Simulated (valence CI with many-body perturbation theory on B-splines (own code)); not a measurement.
Results of a calculation; reference values are marked as such.
## Cr¹⁹⁺: what the settings do

Level of theory: configuration interaction combined with many-body perturbation theory (CI+MBPT): three valence electrons over a frozen Dirac-Fock core [He], a basis of 6 s, 6 p, 5 d, 3 f, 1 g functions for each j, with the one-electron correlation potential Σ1, the two-electron term Σ2, the three-electron term Σ3, Breit, model QED; selected CI, second order for the rest, scaled by the run's own slope (own B-spline code, finite nucleus).

No measured levels were compared; by estimate levels of excited configurations hold to 0.05 to 0.15 % of their energy, terms of the ground configuration to about 0.5 %.

The reference run has the lowest level 2s2 2p 2P°_1/2 and an ionisation energy of 1495.30 eV. Its largest variational space holds 4257 state functions.

Names give the largest LS component (configuration and term), which can be under half, so a name can repeat, a term be missing and a line seem to break the LS rules; names also repeat where a configuration has a term twice.

Changed runs:
A. three-electron term on → off
B. Breit term on → off
C. highest l in the core sums 6 → 3
D. box radius (bohr) 2.9184 → 0.91 (bad on purpose)

Excitation energies of the reference run in cm⁻¹, and shifts in cm⁻¹:

```csv
Level,Reference,A,B,C,D
2s2 2p 2P°_3/2,82958,+3.4,+3006,+2.0,+52
2s 2p2 4P_1/2,354840,-96,-1854,-56,-548
2s 2p2 4P_3/2,391502,-103,-358,-55,-522
2s 2p2 4P_5/2,430589,-91,+2852,-54,-499
2s 2p2 2D_3/2,641317,+207,+1022,-55,-301
2s 2p2 2D_5/2,653400,+190,+2344,-54,-299
2s 2p2 2P_1/2,760901,+391,-2023,-56,-160
2s 2p2 2S_1/2,848190,+399,+867,-54,-90
2s 2p2 2P_3/2,862072,+372,+2414,-54,-78
2p3 4S°_3/2,1101930,+274,-797,-114,-806
2p3 2D°_3/2,1230060,+274,-1811,-114,-682
2p3 2D°_5/2,1248730,+266,+1681,-114,-688
Ionisation energy (eV),1495.30,+0.034,+0.78,+0.0077,-0.18
```

Timing: 5 timed runs behind this took 3.9 to 5.9 s of wall time each (median 5.4 s), on one thread of Arm Neoverse V2. The hosts were shared with other jobs.
